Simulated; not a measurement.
`CCO[Si](C)(F)Cl` + H–F → `C[Si](F)(F)Cl` + ethanol  (ligand exchange at the Si–O bond)

Computed with an electronic-structure code on PBE0-D4/def2-TZVP structures; ΔE is electronic, products minus reactants. CCSD(T)/CBS is the MP2 limit (def2-TZVPP, def2-QZVPP) plus CCSD(T) − MP2 in def2-TZVPP, frozen cores. This one scheme is used for every species. DFT in def2-TZVPP. One conformer a species, not always the lowest.

`CCO[Si](C)(F)Cl`:

```xyz
15

C    -0.351    0.130    2.388
C     0.660   -0.391    1.398
O     0.500    0.261    0.144
Si    0.094   -0.419   -1.262
C    -0.211    0.881   -2.520
F     1.251   -1.399   -1.750
Cl   -1.544   -1.630   -1.004
H    -1.367   -0.096    2.056
H    -0.255    1.211    2.499
H    -0.197   -0.334    3.365
H     0.558   -1.476    1.282
H     1.679   -0.192    1.740
H    -1.038    1.523   -2.211
H     0.681    1.500   -2.643
H    -0.459    0.432   -3.483
```

H–F:

Cartesian coordinates in Å:
```
F -0.163 -0.291 0.317
H 0.163 0.291 -0.317
```

`C[Si](F)(F)Cl`:

```xyz
8

C     0.638    0.785   -0.066
Si   -0.575   -0.585    0.032
F    -1.709   -0.260    1.086
F    -1.298   -0.801   -1.358
Cl    0.280   -2.346    0.566
H     0.136    1.710   -0.358
H     1.119    0.939    0.902
H     1.410    0.558   -0.804
```

`CCO`:

Cartesian coordinates in Å:
```
C -0.632 0.223 -0.620
C 0.632 -0.218 0.084
O 0.695 0.222 1.426
H -0.623 -0.092 -1.667
H -0.732 1.309 -0.586
H -1.518 -0.217 -0.151
H 1.509 0.213 -0.405
H 0.737 -1.311 0.027
H -0.068 -0.128 1.893
```

| level | ΔE (kcal/mol) |
| --- | --- |
| r2SCAN-D4 | -8.5 |
| CCSD/CBS(def2) | -7.3 |

Q: What does CCSD(T)/CBS give? (An estimate is asked.)

A: The calculation gave: -6.8 kcal/mol. The listed levels differ from it by -1.7, -0.5 kcal/mol.

Largest T1 diagnostic among the species: 0.011.

The D4 term adds +3.2 kcal/mol with B3LYP and +1.9 kcal/mol with PBE0; it sums over pairs of atoms, weighted by their polarisabilities, and B3LYP, whose exchange is more repulsive, gets the larger term. In def2-TZVPP, CCSD(T) changes the Hartree–Fock value by +3.2 kcal/mol (the triples alone add +0.5 kcal/mol) and MP2 changes it by +4.0 kcal/mol.

B3LYP here is the variant with VWN-RPA as its local correlation; programs differ in this.

CCSD(T)/CBS has its own doubt, a few kJ/mol and more with outer-core shells, so smaller differences from it don't rank the levels.

Wall times of runs on species here (2 to 15 atoms): CCSD(T)/def2-QZVPP single point, 0.75 s on 2 threads; r2SCAN-D4/def2-TZVPP single point (4 runs), 0.5 to 4 s each on 2 to 4 threads, plus one NVIDIA H100 GPU for one of the runs; PBE0-D4/def2-TZVP relaxation (4 runs), 0.76 to 83 s each on 2 to 4 threads, plus one NVIDIA H100 GPU for one of the runs; PBE0-D4/def2-TZVP vibrational analysis (3 runs), 1.2 to 63 s each on 2 to 4 threads. They ran on AMD EPYC 7R13 or Intel Xeon Platinum 8488C (where recorded). Some hosts and some GPUs were shared with other jobs. The program was a development build.
